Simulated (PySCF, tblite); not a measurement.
Isomers of C5H14ClFSi2, one GFN2-xTB conformer each. Single-point energies are computed at PBE0/pcSseg-1 (PySCF, gas phase, no added dispersion term), electronic only.

| SMILES | GFN2-xTB relative energy (kcal/mol) |
| --- | --- |
| C[C@@H](F)CC[C@@H]([SiH3])[SiH2]Cl | 0.0 |
| CC(C)[SiH2][C@@](F)(Cl)C[SiH3] | 34.6 |

Conformers: `[CH3:1][C@@H:2]([F:3])[CH2:4][CH2:5][C@@H:6]([SiH3:7])[SiH2:8][Cl:9]` with C1–C2–C4–C5 70°, C2–C4–C5–C6 177°, C4–C5–C6–Si7 -65°, C5–C6–Si8–Cl9 160°; `[CH3:1][CH:2]([CH3:3])[SiH2:4][C@@:5]([F:6])([Cl:7])[CH2:8][SiH3:9]` with C1–C2–Si4–C5 68°, C2–Si4–C5–F6 -57°, Si4–C5–C8–Si9 -173°.

Task: What does PBE0/pcSseg-1 give for the same structures?

Result: 
```
                            SMILES  PBE0/pcSseg-1 E (Eh)  PBE0/pcSseg-1 (kcal/mol)  GFN2-xTB (kcal/mol)  point group
C[C@@H](F)CC[C@@H]([SiH3])[SiH2]Cl           -1337.22610                       0.0                  0.0           C1
    CC(C)[SiH2][C@@](F)(Cl)C[SiH3]           -1337.17252                      33.6                 34.6           C1
```

Both levels put the same isomer lowest. 

Task: Which frontier levels, dipoles and rotational constants go with these structures?

Result: 
```tsv
SMILES	HOMO (eV, PBE0/pcSseg-1)	LUMO (eV)	dipole (D)	A, B, C (MHz)
C[C@@H](F)CC[C@@H]([SiH3])[SiH2]Cl	-8.37	0.11	2.17	1581, 405.4, 353.2
CC(C)[SiH2][C@@](F)(Cl)C[SiH3]	-7.90	0.23	1.91	2024, 488.4, 481.0
```

Task: What happens when harmonic zero-point energies from GFN2-xTB frequencies are added?

Result: 
| SMILES | ZPE (kcal/mol) | electronic (kcal/mol) | with ZPE (kcal/mol) |
| --- | --- | --- | --- |
| C[C@@H](F)CC[C@@H]([SiH3])[SiH2]Cl | 108.3 | 0.0 | 0.0 |
| CC(C)[SiH2][C@@](F)(Cl)C[SiH3] | 107.0 | 33.6 | 32.3 |

The zero-point energies span 1.3 kcal/mol. The order is unchanged.

Wall-clock times with 23 atoms in the input: PBE0/pcSseg-1 NMR shielding in PySCF (2 runs), 2.1 to 2.2 min each. They ran on one thread of Arm Neoverse N1 or Intel Xeon at 2.5 GHz. The times give a sense of scale. The hosts were shared with other jobs.
